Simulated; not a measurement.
Reaction (ligand exchange at the Si–C bond): `C=C([SiH3])[SiH2][SiH3]` + `[SiH3]C[SeH]` → `[SiH3]C[Se][SiH3]` + `C=C[SiH2][SiH3]`

Program: an electronic-structure code. Geometries: PBE0-D4/def2-TZVP. ΔE: electronic, gas phase. CCSD(T)/CBS is the MP2 limit (def2-TZVPP, def2-QZVPP) plus CCSD(T) − MP2 in def2-TZVPP, frozen cores. Functionals use def2-TZVPP. For Se outer-core shells are correlated without core-valence functions, which leaves a few kJ/mol of doubt a bond. Scalar relativity is left out up to krypton. Each species was taken in one conformer, which may not be the lowest.

`C=C([SiH3])[SiH2][SiH3]`:

Z-matrix (Å, degrees):
```
Si
C 1 1.866
H 1 1.488 2 110.5
H 1 1.487 2 109.3 3 120.7
H 1 1.488 2 110.4 3 -118.9
Si 2 1.869 1 121.0 3 58.9
C 2 1.337 1 119.4 3 -122.3
Si 6 2.343 2 111.0 1 64.6
H 6 1.491 2 110.1 1 -55.1
H 6 1.491 2 109.0 1 -174.3
H 7 1.089 2 122.3 1 -180.0
H 7 1.089 2 122.2 1 0.1
H 8 1.488 6 110.6 2 -62.4
H 8 1.488 6 110.3 2 177.5
H 8 1.488 6 110.2 2 57.5
```

`[SiH3]C[SeH]`:

```xyz
9

Si   -0.653    0.346    0.799
C     0.449    0.375   -0.717
Se    0.649   -1.415   -1.483
H    -2.010   -0.122    0.426
H    -0.748    1.706    1.401
H    -0.072   -0.580    1.808
H    -0.018    0.966   -1.508
H     1.433    0.800   -0.517
H     0.970   -2.076   -0.210
```

`[SiH3]C[Se][SiH3]`:

```xyz
12

Si   -0.884   -1.250    1.117
C     0.839   -0.744    0.574
Se    1.047    1.216    0.650
Si    0.210    1.699   -1.404
H    -1.030   -2.732    1.057
H    -1.109   -0.796    2.512
H    -1.896   -0.633    0.223
H     1.090   -1.089   -0.430
H     1.597   -1.138    1.253
H     0.420    3.156   -1.585
H     0.949    0.934   -2.444
H    -1.235    1.376   -1.524
```

`C=C[SiH2][SiH3]`:

Z-matrix (Å, degrees):
```
Si
C 1 1.862
Si 1 2.343 2 110.6
H 1 1.491 2 110.5 3 119.9
H 1 1.489 2 108.8 3 -120.8
C 2 1.330 1 123.5 3 113.6
H 2 1.089 1 118.3 3 -64.9
H 3 1.488 1 110.4 2 -62.0
H 3 1.489 1 111.0 2 177.5
H 3 1.489 1 110.1 2 57.5
H 6 1.086 2 121.8 1 1.5
H 6 1.086 2 122.1 1 -178.7
```

```
         level  ΔE (kJ/mol)
           PBE        -55.3
        r2SCAN        -55.1
 HF/def2-TZVPP        -57.3
CCSD/CBS(def2)        -54.8
```

What does CCSD(T)/CBS give? (Estimate.)

Computed: -53.8 kJ/mol. The listed levels differ from it by -1.5, -1.3, -3.5, -1.0 kJ/mol.

Largest T1 diagnostic among the species: 0.013.

In def2-TZVPP, CCSD(T) changes the Hartree–Fock value by +7.6 kJ/mol (the triples alone add +1.0 kJ/mol) and MP2 changes it by +5.8 kJ/mol.

CCSD(T)/CBS has its own doubt, a few kJ/mol and more with outer-core shells, so smaller differences from it don't rank the levels.

Wall times of runs on species here (9 to 15 atoms): PBE0-D4/def2-TZVPP single point (4 runs), 1.8 to 4.4 s each on 2 to 4 threads, plus one NVIDIA H100 GPU for one of the runs; MP2/def2-QZVPP single point (4 runs), 5.5 to 32 s each on 2 to 4 threads, plus one NVIDIA H100 GPU for one of the runs; PBE0-D4/def2-TZVP relaxation (4 runs), 15 to 37 s each on 2 to 4 threads, plus one NVIDIA H100 GPU for one of the runs; CCSD(T)/def2-TZVPP single point (4 runs), 10 s to 3.4 min each on 2 to 4 threads, plus one NVIDIA H100 GPU for one of the runs; PBE0-D4/def2-TZVP vibrational analysis (2 runs), 1.8 to 2.4 min each on 2 to 4 threads. They ran on various AMD EPYC and Arm Neoverse processors (where recorded). Some hosts and some GPUs were shared with other jobs. The program was a development build.
